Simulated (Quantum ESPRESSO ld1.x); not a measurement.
The radium ion Ra29+, configuration [Kr] 4d10 4f13. All-electron calculation, Dirac Kohn-Sham, revPBE, spin-unpolarised, spherical densities, point nucleus; open shells are shared between the two j in proportion to 2j + 1. Program: ld1.x of Quantum ESPRESSO 7.5.

X-ray form factor f0, the Fourier transform of the density (f0(0) = 59):

sin(theta)/lambda (1/angstrom)  f0 (electrons)
0.05                                    58.903
0.1                                     58.614
0.15                                    58.137
0.2                                     57.479
0.25                                    56.649
0.3                                     55.660
0.4                                     53.257
0.5                                     50.396
0.6                                     47.218
0.8                                     40.465
1                                       33.974
1.25                                    27.166
1.5                                     22.175
2                                       16.557

Time and hardware: the run behind this took 0.79 s of wall time on one thread (processor not recorded).
